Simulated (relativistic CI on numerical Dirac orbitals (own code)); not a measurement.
Hyperfine structure of Th XXXI, mass number 229

Computed by Dirac-Coulomb-Breit CI, separate exchange-only KLI orbitals for each configuration, model QED, unscaled Slater integrals (own radial code, finite nucleus).

Configurations in the expansion (outside the closed core [Kr]): 4d10 4f14, 4d10 4f13 5s, 4d10 4f12 5s2, 4d10 4f13 5p, 4d10 4f12 5s 5p, 4d10 4f12 5p2, 4d10 4f13 5d, 4d10 4f12 5s 5d, 4d9 4f13 5s2, 4d10 4f12 5p 5d, 4d9 4f14 5s, 4d10 4f13 5f, 4d9 4f13 5s 5p, 4d10 4f13 6s, 4d10 4f12 5d2, 4d9 4f14 5p. Levels of other configurations are missing.

Nuclear spin I = 5/2, μ = 0.46 μN, Q = 3.11 b (tables of Stone and Pyykkö). The electronic factors are computed for point nuclear moments, without core polarisation or the Bohr-Weisskopf and QED corrections.

```tsv
Level	E (eV)	A (MHz)	B (MHz)
4d10 4f13 5s 3F°_4	131.573	29330	-32300
4d10 4f13 5s 3F°_3	132.409	-27100	-28100
4d10 4f13 5s 3F°_2	141.407	-36190	-23500
4d10 4f13 5s 1F°_3	142.162	38980	-29900
4d10 4f13 5p 3D_3	196.276	-8513	-11900
4d10 4f13 5p 3G_3	206.348	14030	-14500
4d10 4f13 5p 3G_5	260.416	2339	177000
4d10 4f13 5p 1D_2	260.612	-1570	36900
```

Levels with J = 0, under 50 % of one LS term, or S terms without an open s electron are left out. Small factors come from cancelling terms and can be off by tens of per cent or more.

At this charge energies of transitions that change n are usually good to better than 1 %, and those within a shell (Δn = 0) to a few per cent.

Q: Give the hyperfine levels of 4d10 4f13 5s 3F°_4 relative to its centre of gravity.

A: With K = F(F + 1) − I(I + 1) − J(J + 1), E = AK/2 + B[¾K(K + 1) − I(I + 1)J(J + 1)]/[2I(2I − 1)J(2J − 1)]: F = 3/2: -382500, F = 5/2: -299700, F = 7/2: -187300, F = 9/2: -49100, F = 11/2: 110300, F = 13/2: 285200 MHz.

LS names give the leading component of a level, which can be under half, so a name can repeat, a term be missing and a line seem to break the LS rules.

Time and hardware: the run behind this took 2 s on one thread (processor not recorded).
